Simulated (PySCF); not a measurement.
An unknown shows these calculated signals:

$^{1}$H NMR (600 MHz, computed): δ 5.27 (s, 2H), 5.06 (q, 2H), 4.87 (s, 3H), 0.43 (t, 3H).

$^{13}$C{$^{1}$H} NMR (computed): δ 89.9 (CH2), 0.5 (CH3).

- geometry from GFN2-xTB
- shieldings: GIAO PBE0/pcSseg-1
- code: PySCF 2.14
- single conformer, gas phase, no relativistic terms, fast rotation and ring inversion assumed for equivalent nuclei

References, each an isolated molecule treated in the same way: $^{1}$H (σref 31.72), $^{13}$C (σref 186.93) against TMS.

**Question.** Which of these does the molecule contain: an S-methyl group, a non-aromatic C=C double bond, a Si–CH3 group, a Si–H bond, a nitrile?

**Answer.** 
- An S-methyl group: no.
- A non-aromatic C=C double bond: no.
- A Si–CH3 group: yes (δC 0.5; δH 0.43 (t)).
- A Si–H bond: yes (δH 5.06 (q)).
- A nitrile: no.

The data belong to `C[SiH2]OCO[SiH3]`, C2H10O2Si2; they needn't prove each group on their own.

Carbon signals by region: 1 at 50–100 ppm, 1 below 50 ppm.

Shifts are as computed. Against solution values, carbons near 30 ppm lie about +3 ppm off and those near 130 ppm about +5 ppm. Of 1211 compounds with measured shifts, 218 miss one by over three times the rms of a fit or turn the order of signals round; such compounds aren't used in these exercises. Multiplicities follow the n + 1 count of equivalent neighbours, as no J values were calculated; m marks all less simple cases, F and P coupling included.

Cost: the PBE0/pcSseg-1 NMR shielding run behind this (16 atoms in its input) took 24 s of wall time on one thread of Arm Neoverse V1, with a peak memory of 0.75 GiB. The host was shared, so the time is rough.
